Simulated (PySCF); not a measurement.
# Which is lower?

The two ends of one reaction step of CH7ClOSi, closed shell (PBE0-D4/def2-TZVP).

A:

```tsv
atom	x (Å)	y (Å)	z (Å)
Si1	-1.0792	-0.5404	0.9455
O2	0.1195	0.1651	0.0451
C3	0.6145	-0.4226	-1.1456
H4	-1.3043	0.3665	2.0911
H5	-2.3101	-0.6875	0.1247
H6	-0.6438	-1.8871	1.4013
H7	0.8757	1.7238	0.3502
Cl8	1.5143	2.8593	0.4457
H9	1.3863	0.2333	-1.5496
H10	1.0548	-1.4038	-0.9429
H11	-0.1815	-0.5316	-1.8887
```

B:

Si1  (-0.692, 0.430, 1.792)
O2  (-0.409, 0.106, -1.275)
C3  (0.661, -0.770, -1.550)
H4  (-0.827, 0.556, 3.263)
H5  (-1.990, 0.688, 1.138)
H6  (-0.136, -0.898, 1.456)
H7  (-0.058, 0.997, -1.202)
Cl8  (0.658, 1.892, 1.222)
H9  (1.432, -0.738, -0.771)
H10  (0.250, -1.779, -1.586)
H11  (1.129, -0.555, -2.517)
(Å)

Computed with PySCF 2.14 with density fitting (its default auxiliary sets; JK sets also for MP2 and CCSD(T)) (basis: def2-TZVPP); correlated methods freeze the cores. B3LYP uses VWN-RPA correlation.

Problem. Which structure is lower at CCSD(T), and by how much? (Judge from chemistry; the value comes from the calculation.)

Solution. By the calculation: A, by 6.4 kJ/mol (electronic energy, against the other). By their contacts, A is a complex of CH₆OSi ([CH3][O][SiH3]) + HCl and B is a complex of SiH₃Cl ([SiH3][Cl]) + CH₄O ([CH3][OH]).

Problem. Do the other methods give the same order? (Judge from chemistry; the calculation decides.)

Solution. The calculation gives: Not all: PBE-D4, PBE0-D4, wB97M-V give the other order.

```tsv
method	E(B) − E(A) (kJ/mol)
SPW92	9.6
PBE-D4	-0.5
r2SCAN-D4	2.0
PBE0-D4	-1.3
B3LYP-D4	6.9
BHLYP-D4	5.9
wB97M-V	-0.6
HF	3.3
MP2	7.0
CCSD	6.0
CCSD(T)	6.4
```

No T1 diagnostic of these runs exceeds 0.010.

Labels in which every atom is bracketed show which atoms are joined, not bond orders.

For scale, one of the runs: CCSD(T)/def2-TZVPP, 244 basis functions, launched by `OMP_NUM_THREADS=4 python run.py`. Time: 19 min of wall clock on 4 CPU threads of an Arm Neoverse V1; the host was shared. Peak host memory: 4.9 GiB.
